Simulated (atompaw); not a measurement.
Logarithmic derivatives: iron (Fe), PAW (atompaw)

atompaw 4.2.0.5 input, output lines left out:

```
Fe 26
LDA-PW loggrid 1500 logderivrange -9 5 351
4 4 3 0 0 0
4 0 1
4 1 0
3 2 6
0 0 0
c
c
v
v
c
v
v
v
2
1.50 1.20 1.50 1.10
n
n
y
3.25
n
modrrkj vanderbiltortho besselshape
3 0.5 troulliermartins
1.15
1.15
1.35
1.50
1.50
1.50
```

The phase is arctan(r·u′/u) with u = r·R(r), unwrapped; energies in Ry, scanned from -9 to 5 Ry. A pole is an energy at which the radial function vanishes at the test radius. The pseudo phase is shifted by a multiple of π to meet the all-electron one at the reference energy, and phase errors are pseudo minus all-electron; the curves can meet again beyond the range given. Levels narrower than the energy grid can be missing from the lists of poles.

```json
{"channel": "s", "radius (bohr)": "1.50", "reference energy (Ry)": "-0.92", "poles, all-electron": "-6.69", "poles, pseudo": "-6.69", "unbroken range about the reference energy with phases within 0.05 rad": "the whole range", "phase error 1 Ry above the reference energy (rad)": "+0.000"}
{"channel": "p", "radius (bohr)": "1.50", "reference energy (Ry)": "-0.55", "poles, all-electron": "-4.16", "poles, pseudo": "-4.16", "unbroken range about the reference energy with phases within 0.05 rad": "below 4.6", "phase error 1 Ry above the reference energy (rad)": "-0.000"}
{"channel": "d", "radius (bohr)": "1.50", "reference energy (Ry)": "-1.21", "poles, all-electron": "0.06", "poles, pseudo": "-0.13", "unbroken range about the reference energy with phases within 0.05 rad": "-1.4 to 1.3", "phase error 1 Ry above the reference energy (rad)": "-0.040"}
```

Phases in the p channel:

| E (Ry) | all-electron | pseudo |
| --- | --- | --- |
| -9.00 | 1.276 | 1.275 |
| -8.52 | 1.255 | 1.254 |
| -8.04 | 1.228 | 1.227 |
| -7.56 | 1.190 | 1.189 |
| -7.08 | 1.133 | 1.132 |
| -6.60 | 1.032 | 1.031 |
| -6.12 | 0.807 | 0.806 |
| -5.64 | 0.089 | 0.088 |
| -5.16 | -1.027 | -1.027 |
| -4.68 | -1.414 | -1.415 |
| -4.20 | -1.562 | -1.562 |
| -3.72 | -1.640 | -1.640 |
| -3.24 | -1.692 | -1.692 |
| -2.76 | -1.732 | -1.732 |
| -2.28 | -1.765 | -1.765 |
| -1.80 | -1.795 | -1.795 |
| -1.32 | -1.825 | -1.825 |
| -0.84 | -1.856 | -1.856 |
| -0.36 | -1.889 | -1.889 |
| 0.12 | -1.927 | -1.927 |
| 0.60 | -1.970 | -1.970 |
| 1.08 | -2.023 | -2.023 |
| 1.56 | -2.088 | -2.090 |
| 2.04 | -2.173 | -2.176 |
| 2.52 | -2.288 | -2.293 |
| 3.00 | -2.446 | -2.457 |
| 3.48 | -2.669 | -2.690 |
| 3.96 | -2.969 | -3.004 |
| 4.44 | -3.318 | -3.367 |
| 4.92 | -3.647 | -3.698 |

The atompaw run behind this took 0.69 s of wall time on one thread (processor not recorded).
